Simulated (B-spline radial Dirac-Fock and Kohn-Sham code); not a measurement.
Calculated with an atomic code on a B-spline grid, using ΔSCF Dirac-Fock with Breit, self-energy and vacuum polarisation, finite nucleus, configuration average. No correlation.

**Question.** An atom or ion in its tabulated ground configuration has these computed binding energies (the last is its least bound level). Which is it?

```csv
level,binding energy (eV)
1s,156701.4
2s,36501.1
2p1/2,35592.7
2p3/2,29097.0
3s,14140.1
3p1/2,13764.8
3d,11423.9
```

**Answer.** No⁸²⁺: Z = 102 with 20 electrons, [Ar] 3d2. The hydrogen-like estimate √(E/Ry) = 107.3 for the K level lies 5.3 above Z (screening lowers it, relativity raises it); the outermost level, at 11423.9 eV, fixes the charge.

**Question.** Identify the element and charge state from the binding energies below (tabulated ground configuration; the least bound level is included).

| level | binding energy (eV) |
| --- | --- |
| 1s | 91705.2 |
| 2s | 17576.2 |
| 3s | 5176.6 |
| 3p3/2 | 4349.6 |
| 4p1/2 | 1883.2 |
| 4p3/2 | 1737.3 |
| 4f | 1223.7 |

**Answer.** Bi³²⁺: Z = 83 with 51 electrons, [Kr] 4d10 4f5. The hydrogen-like estimate √(E/Ry) = 82.1 for the K level lies 0.9 below Z (screening lowers it, relativity raises it); the outermost level, at 1223.7 eV, fixes the charge.

**Question.** An atom or ion in its tabulated ground configuration has these computed binding energies (the last is its least bound level). Which is it?

| level | binding energy (eV) |
| --- | --- |
| L1 | 21950.0 |
| M4 | 4424.1 |
| N2 | 2008.4 |
| N3 | 1786.2 |
| N4 | 1526.8 |
| N7 | 1133.8 |
| O1 | 995.1 |

**Answer.** Pa²⁹⁺: Z = 91 with 62 electrons, [Kr] 4d10 4f14 5s2.

**Question.** Identify the element and charge state from the binding energies below (tabulated ground configuration; the least bound level is included).

```tsv
level	binding energy (eV)
1s	130315.1
2p1/2	25729.9
2p3/2	21046.3
3p3/2	6873.0
4p1/2	3361.2
4d3/2	2738.9
4f	2333.7
```

**Answer.** Cm⁴⁶⁺: Z = 96 with 50 electrons, [Kr] 4d10 4f4. The hydrogen-like estimate √(E/Ry) = 97.9 for the K level lies 1.9 above Z (screening lowers it, relativity raises it); the outermost level, at 2333.7 eV, fixes the charge.
